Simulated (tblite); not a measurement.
Compound: C3H9ClOSi2.
SMILES with atom numbers: `[CH2:1]=[CH:2][C@@H:3]([Cl:4])[SiH2:5][SiH2:6][OH:7]` (hydrogens: H8, H9 on C1; H10 on C2; H11 on C3; H12, H13 on Si5; H14, H15 on Si6; H16 on O7)

Cartesian coordinates in Å at the GFN2-xTB level; atoms count from 1:
```xyz
16
C3H9ClOSi2 angstrom
C     -3.0599    0.7891   -0.2640
C     -2.2333   -0.1995    0.0322
C     -0.9791   -0.0318    0.7896
Cl    -0.8571   -1.3020    2.0614
Si     0.5787   -0.2637   -0.3215
Si     2.4788   -0.1449    0.9709
O      3.5817    0.0236   -0.2171
H     -3.9400    0.6342   -0.8631
H     -2.8803    1.7962    0.0752
H     -2.4309   -1.2045   -0.3138
H     -0.9707    0.9217    1.3183
H      0.3688   -1.5544   -0.9950
H      0.4276    0.7581   -1.3736
H      2.8173   -1.3238    1.7784
H      2.5754    1.0021    1.8883
H      4.5154    0.1088   -0.0425
```

Computed with GFN2-xTB (tblite): harmonic, unscaled wavenumbers at the GFN2-xTB geometry, gas phase. Against measured fundamentals such values can be off by several per cent, at times by over 20. Modes of hydrogen on silicon can be 10 to 20 % off. One conformer, not necessarily the lowest.

Harmonic wavenumbers (cm⁻¹): 33.8, 40.9, 61.4, 80.3, 146.2, 182.8, 233.6, 274.3, 306.7, 375.7, 392.6, 462.7, 483.7, 574.7, 602.2, 610.6, 664.8, 702.6, 735.0, 775.2, 792.6, 817.1, 843.9, 880.1, 880.9, 954.0, 1016.0, 1109.6, 1148.2, 1212.0, 1293.2, 1411.1, 1694.7, 2154.1, 2166.3, 2195.6, 2210.3, 2953.0, 3070.8, 3100.3, 3132.0, 3653.6.

A = 2472, B = 742.3, C = 607.4 MHz; mass 151.988 u (most abundant isotopes); point group C1, symmetry number 1.

Q: Zero-point energy?

A: Half the sum of the wavenumbers: 23215 cm⁻¹ = 66.37 kcal/mol.

Q: Entropy at 273.15 K, 1 bar (ideal gas, RRHO, classical rotation)?

A: Translation 40.56, rotation 29.78, vibration 33.41: S = 103.8 cal/(mol K).

Q: And Cp and H(273.15 K) − H(0)?

A: Cp = 39.07 cal/(mol K), of which vibrations give 31.12 (their classical limit is 42 R = 83.5); H(273.15 K) − H(0) = 6.68 kcal/mol without the zero-point energy, 4.51 from vibrations.

Q: What must be added to the electronic energy to get the Gibbs energy at 273.15 K and 1 bar?

A: ZPE + [H(273.15 K) − H(0)] − T·S = 66.37 + 6.68 − 28.34 = 44.71 kcal/mol.

Q: Blend soft modes into free rotors: weight 1/[1 + (100 cm⁻¹/ν̃)⁴] for the oscillator and the rest for a rotor with moment μB/(μ + B), μ = h/(8π²ν), B = 10⁻⁴⁴ kg m². What vibrational entropy results?

A: 29.13 cal/(mol K) in place of 33.41, which changes −T·S at 273.15 K by +1.17 kcal/mol.

Q: Which modes carry the vibrational entropy at 273.15 K?

A: 33.8 cm⁻¹: 5.42; 40.9 cm⁻¹: 5.04; 61.4 cm⁻¹: 4.24; 80.3 cm⁻¹: 3.71; 146.2 cm⁻¹: 2.55; 182.8 cm⁻¹: 2.14 cal/(mol K); the other 36 give 10.31 together.

Hindered rotation and anharmonicity are outside this model. Other conformers, if any are populated, would add a mixing term that is left out. The structure is chiral; the term R ln 2 for an equal mix with its mirror image is left out.

Cost: the GFN2-xTB harmonic vibrations run behind this (16 atoms in its input) took 0.71 s (wall time) on one thread of Arm Neoverse V1. The host was shared with other jobs, which can slow a run.
